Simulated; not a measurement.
Db, 105 electrons, occupied as [Rn] 5f14 6d3 7s2 (the NIST ground configuration).

All-electron calculation, scalar-relativistic Kohn-Sham, PBEsol, spin-polarised, spherical densities, point nucleus; open shells are filled with parallel spins first (spin-orbit coupling, left out, can overturn this in heavy ions); hard spherical wall at 7 bohr. Program: a radial shooting solver on a logarithmic mesh with Libxc functionals.

Energy parts (Ry):
part                        energy
total                  -79021.2890
kinetic                100419.7292
electron-nucleus      -206966.4163
Hartree                 28716.3964
exchange-correlation    -1190.9983

Orbitals (lengths in bohr, moments of r in powers of bohr):
| orbital | occ. | eigenvalue (Ry) | <1/r> |
|---|---|---|---|
| 1s up | 1 | -11930.66 | 161.9 |
| 1s down | 1 | -11930.66 | 161.9 |
| 2s up | 1 | -2354.618 | 38.14 |
| 2s down | 1 | -2354.615 | 38.14 |
| 2p up | 3 | -1837.072 | 28.72 |
| 2p down | 3 | -1837.069 | 28.72 |
| 3s up | 1 | -618.6104 | 13.76 |
| 3s down | 1 | -618.6096 | 13.76 |
| 3p up | 3 | -479.2783 | 11.19 |
| 3p down | 3 | -479.2774 | 11.19 |
| 3d up | 5 | -384.4867 | 10.19 |
| 3d down | 5 | -384.4847 | 10.19 |
| 4s up | 1 | -169.5612 | 6.023 |
| 4s down | 1 | -169.5587 | 6.023 |
| 4p up | 3 | -124.4299 | 5.037 |
| 4p down | 3 | -124.4276 | 5.037 |
| 4d up | 5 | -88.31148 | 4.530 |
| 4d down | 5 | -88.30872 | 4.530 |
| 4f up | 7 | -52.98080 | 4.186 |
| 4f down | 7 | -52.97831 | 4.186 |
| 5s up | 1 | -40.62083 | 2.818 |
| 5s down | 1 | -40.61505 | 2.818 |
| 5p up | 3 | -25.92905 | 2.347 |
| 5p down | 3 | -25.92431 | 2.346 |
| 5d up | 5 | -13.23456 | 1.983 |
| 5d down | 5 | -13.22985 | 1.983 |
| 5f up | 7 | -1.65814 | 1.461 |
| 5f down | 7 | -1.63850 | 1.467 |
| 6s up | 1 | -6.15237 | 1.210 |
| 6s down | 1 | -6.11656 | 1.215 |
| 6p up | 3 | -2.68053 | 0.9137 |
| 6p down | 3 | -2.60341 | 0.9222 |
| 6d up | 3 | -0.21035 | 0.5246 |
| 6d down | 0 | -0.09563 | 0.5180 |
| 6f up | 0 | 0.63345 | 0.2540 |
| 6f down | 0 | 0.69086 | 0.2471 |
| 7s up | 1 | -0.47173 | 0.4157 |
| 7s down | 1 | -0.36382 | 0.4046 |
| 7p up | 0 | 0.00329 | 0.3156 |
| 7p down | 0 | 0.07538 | 0.3059 |
| 7d up | 0 | 0.55864 | 0.3251 |
| 7d down | 0 | 0.61256 | 0.3314 |

The highest occupied level is 6d up at -2.862 eV. The pressure on the wall is 0.976 GPa. Summed over all electrons, <r^2> = 82.51 bohr^2, which gives a Langevin (diamagnetic) susceptibility term of -65.3 x 10^-6 cm^3/mol.

The calculation behind this needed 0.32 s (wall time) on one thread (processor not recorded).
